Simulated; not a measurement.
Reactions of `C=CCCCCCCCC`.

Computed with an electronic-structure code on PBE0-D4/def2-TZVP structures; ΔE is electronic, products minus reactants. CCSD(T)/CBS is the MP2 limit (def2-TZVPP, def2-QZVPP) plus CCSD(T) − MP2 in def2-TZVPP, frozen cores. This one scheme is used for every species. Functionals use def2-TZVPP. Each species was taken in one conformer, which may not be the lowest.

```csv
reaction,ωB97M-V (eV),B2PLYP (eV),CCSD(T)/CBS(def2) (eV)
`C=CCCCCCCCC` + `CCCCCCC` → `C=CCCCCCCCCCC` + `CCCCC`,-0.08,-0.05,-0.08
`C=CCCCCCCCC` + CH₄ → `C=CCCCCCC` + `CCC`,-0.02,-0.13,-0.04
`C=CCCCCCCCC` + `O[Si](O)(O)O` → `C=CO[Si](O)(O)O` + `CCCCCCCC`,0.24,0.16,0.29
`C=CCCCCCCCC` + HCl → `CCCCCCCCCl` + `C=C`,0.14,0.02,0.13
`C=CCCCCCCCC` + `SS` → `CCSS` + `C=CCCCCCC`,-0.21,-0.31,-0.23
`C=CCCCCCCCC` + `BO` → `BOCCC` + `C=CCCCCC`,0.23,0.12,0.25
`C=CCCCCCCCC` + `CCCC` → `C=CCCCCCC` + `CCCCCC`,-0.07,-0.11,-0.08
`C=CCCCCCCCC` + `CC` → `C=CCCCCCC` + `CCCC`,-0.11,-0.20,-0.13
`C=CCCCCCCCC` + `CCCCS` → `CCCCSCCCC` + `C=CCCCC`,-0.11,-0.16,-0.13
```

Largest T1 diagnostic: 0.014, for `BO`.

Wall-clock times of runs on species here: CCSD(T)/def2-TZVPP single point (24 runs), 0.25 s to 18 min each. They ran on 2 to 11 threads of various AMD EPYC and Arm Neoverse processors (where recorded), plus one NVIDIA H100 GPU for 14 of the runs. Some shared hosts and GPUs; development build.
